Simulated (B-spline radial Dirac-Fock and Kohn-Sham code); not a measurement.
**Core and valence levels of Am³⁺**

System: americium as Am³⁺, configuration [Rn] 5f5 6d1 (not the ground configuration); nuclear rms radius 5.9048 fm (A = 243).

The run's input, task.json:

```json
{"items": [{
  "Z": 95,
  "q": 3,
  "cfg": [[1, 0, 2], [2, 0, 2], [2, 1, 6], [3, 0, 2], [3, 1, 6], [3, 2, 10], [4, 0, 2], [4, 1, 6], [4, 2, 10], [4, 3, 14], [5, 0, 2], [5, 1, 6], [5, 2, 10], [5, 3, 5], [6, 0, 2], [6, 1, 6], [6, 2, 1]],
  "A": 243,
  "rrms": 5.9048,
  "do": ["binding"]
}]}
```

Command: `python xray_run.py task.json out`

Level of theory: Dirac-Fock (average of configuration) total-energy differences with a finite nucleus, the Breit interaction including its frequency dependence, and self-energy and vacuum-polarisation corrections; an atomic code on a B-spline grid. The model has no electron correlation. Energies are counted from the vacuum level.

All terms are in eV, carry their sign (relaxation lowers the binding energy) and add up to the binding energy; ⟨r⟩ is the mean radius of the orbital in the initial state.

```csv
subshell,−ε (Koopmans),relaxation,Breit,QED,binding energy,⟨r⟩ (bohr)
K (1s),125941.3,-107.52,-537.07,-287.46,125009.3,0.013
L1 (2s),24033.9,-64.34,-67.73,-48.57,23853.3,0.054
L2 (2p1/2),23177.6,-70.42,-112.18,-4.55,22990.5,0.043
L3 (2p3/2),18678.5,-63.68,-58.34,-6.51,18550.0,0.054
M1 (3s),6242.5,-36.59,-13.55,-11.41,6181.0,0.140
M2 (3p1/2),5852.7,-38.28,-22.85,-1.41,5790.2,0.131
M3 (3p3/2),4797.1,-34.56,-11.06,-1.77,4749.8,0.150
M4 (3d3/2),4187.5,-38.41,-9.91,0.78,4139.9,0.130
M5 (3d5/2),3978.8,-37.21,-6.53,0.27,3935.3,0.135
N1 (4s),1692.0,-17.22,-3.14,-3.06,1668.6,0.304
N2 (4p1/2),1513.3,-17.42,-5.43,-0.31,1490.2,0.302
N3 (4p3/2),1230.2,-15.47,-2.22,-0.41,1212.1,0.337
N4 (4d3/2),946.0,-15.83,-1.67,0.24,928.8,0.333
N5 (4d5/2),894.2,-15.26,-0.85,0.11,878.2,0.344
N6 (4f5/2),519.4,-16.23,-0.03,0.22,503.3,0.331
N7 (4f7/2),505.7,-15.93,0.33,0.17,490.3,0.336
O1 (5s),421.6,-7.01,-0.69,-0.77,413.1,0.630
O2 (5p1/2),348.0,-6.72,-1.18,-0.05,340.1,0.653
O3 (5p3/2),278.6,-5.73,-0.39,-0.08,272.4,0.728
O4 (5d3/2),167.3,-4.98,-0.19,0.07,162.2,0.807
O5 (5d5/2),156.6,-4.69,-0.03,0.04,151.9,0.834
"O6,7 (5f)",40.64,-2.52,0.12,0.03,38.28,1.199
P1 (6s),92.00,-1.46,-0.13,-0.16,90.25,1.380
P2 (6p1/2),67.50,-1.25,-0.20,-0.01,66.04,1.509
P3 (6p3/2),54.52,-0.86,-0.05,-0.01,53.59,1.716
"P4,5 (6d)",28.32,-0.25,0.00,0.01,28.09,2.422
```

For the deepest level, K (1s), the Breit terms make up -0.430 % of the binding energy, QED -0.230 % and orbital relaxation -0.086 %.

Spin-orbit splittings: 2p 4440.5 eV, 3p 1040.4 eV, 3d 204.6 eV, 4p 278.1 eV, 4d 50.60 eV, 4f 13.08 eV, 5p 67.61 eV, 5d 10.25 eV.

Values without a named source are computed, but for edge energies of neutral atoms, which are taken from tables.
